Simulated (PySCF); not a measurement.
Calculation: PBE-D3(BJ)/def2-TZVP // PBE-D3(BJ)/def2-SVP in PySCF. All species are isolated molecules in the gas phase. Delta-SCF ions had no search for a lower state. Excitations are Tamm–Dancoff values on a coarser integration grid. The basis has no diffuse functions, so Rydberg states are missing or too high.

Reference species: [Ga(F)3(NH3)] (neutral, multiplicity 1).

The vertical ionisation energy (Delta-SCF) comes out as 11.74 eV and the T1 excitation (TDA) comes out as 6.40 eV.

Changed species: [Ga(F)3(N(CH3)3)] (adduct with N(CH3)3; the reference has adduct with NH3).

### Question
Give the shifts of the vertical ionisation energy (Delta-SCF) and T1 excitation (TDA).

### Answer
the vertical ionisation energy (Delta-SCF) falls by 1.23 eV, to 10.51 eV; the T1 excitation (TDA) decreases by 0.15 eV, to 6.25 eV.
